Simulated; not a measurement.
Species: H3InO2, SMILES `[OH][InH][OH]` (charge 0, multiplicity 1).

### Question
Give a relaxed geometry from B3LYP-D3(BJ)/def2-TZVP.

### Answer
One answer among several that fit: the end point of this relaxation (other conformers can exist; outside a Z-matrix the atoms follow the SMILES, hydrogens last).
Z-matrix (Å, degrees):
```
In
O 1 1.9889
H 2 0.9641 1 111.00
H 1 1.6973 2 124.95 3 -180.00
O 1 2.0006 4 128.59 2 -180.00
H 5 0.9626 1 114.50 4 0.00
```
